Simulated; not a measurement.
Reaction (redistribution): `C[CH2][Sn][F]` + `C[Si](C)(F)Br` → `C[CH2][Sn][Br]` + `C[Si](C)(F)F`

Computed with an electronic-structure code on PBE0-D4/def2-TZVP structures; ΔE is electronic, products minus reactants. CCSD(T)/CBS is the MP2 limit (def2-TZVPP, def2-QZVPP) plus CCSD(T) − MP2 in def2-TZVPP, frozen cores. Functionals use def2-TZVPP. B3LYP here is the variant with VWN-RPA as its local correlation; programs differ in this. def2 core potentials past Kr. For Br, Sn outer-core shells are correlated without core-valence functions, which leaves a few kJ/mol of doubt a bond. Scalar relativity is left out up to krypton. One conformer a species, not always the lowest.

Question: Is it downhill or uphill in electronic energy at CCSD(T)/CBS, and by how much? (An estimate is asked.)

Answer: The calculation gave: Downhill: ΔE = -104.2 kJ/mol.

Question: What do these levels give: r2SCAN-D4, B3LYP-D4, ωB97X-V, ωB97M-V, PBE, B3LYP, HF/def2-TZVPP, MP2/def2-TZVPP, HF/def2-QZVPP, SCS-MP2/def2-QZVPP, HF/CBS(def2), CCSD/CBS(def2)? (Estimate.)

Answer: The calculation gave: r2SCAN-D4 -101.2, B3LYP-D4 -104.1, ωB97X-V -96.5, ωB97M-V -99.9, PBE -93.2, B3LYP -105.2, HF/def2-TZVPP -123.5, MP2/def2-TZVPP -107.1, HF/def2-QZVPP -122.2, SCS-MP2/def2-QZVPP -104.9, HF/CBS(def2) -122.1, CCSD/CBS(def2) -107.0 kJ/mol.

Largest T1 diagnostic among the species: 0.015.

In def2-TZVPP, CCSD(T) changes the Hartree–Fock value by +16.4 kJ/mol (the triples alone add +2.8 kJ/mol) and MP2 changes it by +16.4 kJ/mol. From PBE to PBE0 (25 % exact exchange), in def2-TZVPP and without D4, ΔE moves by −9.2 kJ/mol.

Wall times of runs on species here (9 to 11 atoms): PBE0-D4/def2-TZVPP single point (4 runs), 1.8 to 6 s each on 2 to 4 threads; PBE0-D4/def2-TZVP vibrational analysis (3 runs), 80 s to 2 min each on 4 threads. They ran on various AMD EPYC, Arm Neoverse and Intel Xeon processors. The hosts were shared with other jobs. The program was a development build.
